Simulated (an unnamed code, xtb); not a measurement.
One start, two levels: C5H11Si (intended: SMILES [CH2][Si](C)(C)C=C), bond C1-H8 stretched by 0.5 A.

```xyz
17

C      1.2050     0.8491     1.5743
Si     0.2705    -0.0676     0.2666
C      1.3263    -1.5328    -0.3925
C     -1.3455    -0.8061     0.9739
C     -0.0909     1.1150    -1.1681
C     -1.2906     1.4111    -1.6420
H      1.5199     0.3835     2.4905
H      1.6543     2.3498     1.4209
H      1.8537    -1.2593    -1.3021
H      0.7068    -2.3977    -0.6117
H      2.0709    -1.8341     0.3406
H     -1.1297    -1.5296     1.7549
H     -1.9750    -0.0316     1.4037
H     -1.9155    -1.3126     0.2017
H      0.7689     1.5858    -1.6314
H     -1.4449     2.0967    -2.4614
H     -2.1844     0.9806    -1.2182
```
Charge 0, spin multiplicity 2.

With GFN2-xTB (xtb) the first stationary point (first-order saddle, 75i cm⁻¹; C1) lies 39.7 kcal/mol below the start; after following the imaginary mode down by a further 0.49 kcal/mol, the intended bonds are there; point group C1.

### Question
What does PBE0/def2-TZVP, unrestricted as run in the unnamed code give from the same start?

### Answer
The same connectivity: the first stationary point (minimum) lies 45.3 kcal/mol below the start; the intended bonds are there; point group C1.
Bonds (Å): C1–Si2 1.851, C1–H7 1.087, C1–H8 1.087, Si2–C3 1.875, Si2–C4 1.875, Si2–C5 1.874, C3–H9 1.093, C3–H10 1.093, C3–H11 1.093, C4–H12 1.093, C4–H13 1.093, C4–H14 1.093, C5–C6 1.331, C5–H15 1.091 (the first ones only); angles (°): Si2–C1–H7 123.4, Si2–C1–H8 122.4, H7–C1–H8 114.1, C1–Si2–C3 108.9, C1–Si2–C4 110.0, C1–Si2–C5 108.7, C3–Si2–C4 110.8, C3–Si2–C5 109.2, C4–Si2–C5 109.3, Si2–C3–H9 111.0, Si2–C3–H10 111.0, Si2–C3–H11 111.0, H9–C3–H10 107.8, H9–C3–H11 107.8 (the first ones only). GFN2-xTB: This xTB method has no spin polarisation; the multiplicity only sets the occupations.
PBE0: <S²> = 0.75. Bonds are judged by distance (1.2 times the sum of covalent radii, 1.32 for bridging hydrogen, 1.5 where pieces are held stiffly; atoms across a flat four-ring of two O, N, S or halogen bridges, and doubly bridged s-block atoms, are not joined).
